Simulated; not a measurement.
Two isomers of C2H6ClFSi: A = `C[SiH2]C(F)Cl`, B = `FCC[SiH2]Cl`.

Gas-phase electronic energies from the program, PBE0-D4/def2-TZVP geometries. CCSD(T)/CBS adds triple-zeta CCSD(T) − MP2 to the extrapolated MP2 energy (def2 sets, frozen cores). DFT in def2-TZVPP. B3LYP here is the variant with VWN-RPA as its local correlation; programs differ in this. Each species was taken in one conformer, which may not be the lowest.

A:

```xyz
11

C    -0.2889    1.4131   -0.6334
Si    0.6936   -0.1482   -0.3967
C    -0.1380   -1.2327    0.9388
F    -0.2030   -0.5601    2.1330
Cl   -1.7939   -1.6490    0.4198
H    -1.2998    1.1838   -0.9752
H     0.1888    2.0588   -1.3733
H    -0.3591    1.9635    0.3072
H     2.0726    0.1343    0.0854
H     0.7663   -0.9771   -1.6271
H     0.3614   -2.1864    1.1216
```

B:

Z-matrix (Å, degrees):
```
C
C 1 1.510
F 1 1.386 2 109.9
H 1 1.094 2 111.3 3 119.1
H 1 1.094 2 111.7 3 -119.0
Si 2 1.873 1 114.7 3 -56.3
H 2 1.096 1 110.2 3 65.9
H 2 1.095 1 108.9 3 -177.3
Cl 6 2.062 2 108.7 1 -55.8
H 6 1.483 2 109.6 1 -173.2
H 6 1.479 2 113.0 1 63.8
```

**Question.** Which isomer does CCSD(T)/CBS put lower? Give the gap. (An estimate is asked.)

**Answer.** The program gave: B, by 136.3 kJ/mol.

**Question.** Give E(B) − E(A) in kJ/mol with B3LYP-D4, PBE0-D4, CCSD(T)/def2-TZVPP, HF/def2-TZVPP, MP2/def2-TZVPP, PBE-D4, r2SCAN-D4. (An estimate is asked.)

**Answer.** The calculation gave: B3LYP-D4 -130.1, PBE0-D4 -132.0, CCSD(T)/def2-TZVPP -135.9, HF/def2-TZVPP -152.0, MP2/def2-TZVPP -140.5, PBE-D4 -121.7, r2SCAN-D4 -130.1. None reverses the order clearly.

Largest T1 diagnostic: 0.011.

From PBE to PBE0 (25 % exact exchange), in def2-TZVPP and without D4, E(B) − E(A) moves by −10.2 kJ/mol. In def2-TZVPP, CCSD(T) changes the Hartree–Fock value by +16.1 kJ/mol (the triples alone add +3.7 kJ/mol) and MP2 changes it by +11.5 kJ/mol.

Wall times of runs on species here (11 atoms): PBE-D4/def2-TZVPP single point (2 runs), 2.1 to 4.4 s each; PBE0-D4/def2-TZVPP single point (2 runs), 2.6 to 5.5 s each; B3LYP-D4/def2-TZVPP single point (2 runs), 4 to 8.5 s each; r2SCAN-D4/def2-TZVPP single point (2 runs), 4.4 to 9 s each; PBE0-D4/def2-TZVP relaxation (2 runs), 21 to 62 s each; CCSD(T)/def2-TZVPP single point (2 runs), 2.3 to 4.9 min each. They ran on 4 threads of Arm Neoverse N1 or Arm Neoverse V2. The hosts were shared, and the program was a development build.
